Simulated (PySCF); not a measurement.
Two species compared at the same levels of theory.

First species: C5H6OS.
Atom-mapped SMILES: `[SH:1][CH2:2][c:3]1[cH:4][cH:5][cH:6][o:7]1` (hydrogens: H8 on S1; H9, H10 on C2; H11 on C4; H12 on C5; H13 on C6)

Second species: methylisothiocyanate, C2H3NS.
InChI=1S/C2H3NS/c1-3-2-4/h1H3

Levels: B97-2/pcSseg-2 for dipole moment, HOMO energy, LUMO energy and HOMO–LUMO gap; PBE0-D3(BJ)/def2-TZVP for rotational constant A and rotational constant C. Geometries: PBE0-D3(BJ)/def2-TZVP. Each structure is a single optimised conformer of the isolated species, non-relativistic unless stated. Electronic properties by PySCF.

Dipoles, sizes and rotational constants follow the conformer. The torsions of the flexible species, by atom-mapped SMILES:
- `[SH:1][CH2:2][c:3]1[cH:4][cH:5][cH:6][o:7]1`: S1–C2–C3–C4 -106°, H–S1–C2–C3 -62°

```
             property     column X   column Y
        dipole moment       3.63 D     1.58 D
          HOMO energy     -6.83 eV   -6.28 eV
          LUMO energy     -0.37 eV   -0.26 eV
        HOMO–LUMO gap      6.46 eV    6.02 eV
rotational constant A  111.664 GHz  6.087 GHz
rotational constant C    2.498 GHz  1.186 GHz
```

Question: Which column belongs to which species?

Answer: Column X is the second species and column Y the first. The first has 13 atoms and 60 electrons, the second 7 and 38.

Question: How does each property change from the first species to the second?

Answer: dipole moment +2.05 D; HOMO energy -0.55 eV; LUMO energy -0.11 eV; HOMO–LUMO gap +0.44 eV; rotational constant A +105.577 GHz; rotational constant C +1.312 GHz.

On the first: In atomic units the dipole is 0.62 e·bohr (1 au = 2.5417 D). Isolated species at its PBE0-D3(BJ)/def2-TZVP geometry (one conformer only).

On the second: A dipole of 3.63 D is allowed in Cs, and pure rotational transitions are dipole-allowed. The dipole matches unit charges of opposite sign 0.75 Å apart (1 e·Å = 4.8032 D). Geometry: PBE0-D3(BJ)/def2-TZVP; no solvent, vibrations or thermal averaging.

Wall times with 7 to 13 atoms in the input: B97-2/pcSseg-2 NMR shielding (2 runs), 14 to 52 s each; PBE0-D3(BJ)/def2-TZVP geometry optimisation (2 runs), 61 s to 6 min each. They ran on one thread of Arm Neoverse V1 or Intel Xeon Platinum 8259CL. The times give a sense of scale, and aren't a controlled comparison. The hosts were shared with other jobs, which can slow a run.
